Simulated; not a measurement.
Question: Bk LXVII, configuration [Ar] 3d10 4s2 4p1 (the NIST ground configuration). Method: scalar-relativistic Kohn-Sham, PBE, spin-polarised, spherical densities, finite nucleus; open shells are filled with parallel spins first (spin-orbit coupling, left out, can overturn this in heavy ions); Fermi nuclear charge, rms radius 5.82 fm (estimated from 0.836 A^(1/3) + 0.57 fm); computed with a radial shooting solver on a logarithmic mesh with Libxc functionals. Some entries of the table are withheld. Estimate them.

orbital,occ.,eigenvalue (eV),<r^2> (bohr^2),r(max) (bohr)
1s up,1,-136340.4,0.0002247,0.007360
1s down,1,-136338.7,0.0002247,0.007360
2s up,1,-29418.60,0.003319,0.04440
2s down,1,-29417.68,0.003319,0.04440
2p up,3,-24757.28,0.003050,0.03851
2p down,3,-24755.90,0.003050,0.03851
3s up,1,-10470.78,0.02061,0.1250
3s down,1,-10469.16,0.02061,0.1251
3p up,3,-9174.329,0.02226,0.1286
3p down,3,-9172.480,0.02225,0.1286
3d up,5,-8187.136,0.01832,0.1049
3d down,5,-8185.476,0.01831,0.1049
4s up,1,(1),0.07871,0.2625
4s down,1,(2),0.07869,0.2624
4p up,1,(3),0.08714,0.2766
4p down,0,(4),0.08717,0.2765

Answer: 
(1) 4s up eigenvalue (eV): -5180.093
(2) 4s down eigenvalue (eV): -5171.549
(3) 4p up eigenvalue (eV): -4691.595
(4) 4p down eigenvalue (eV): -4682.978

The calculation behind this took 0.16 s of wall time on one thread (processor not recorded).
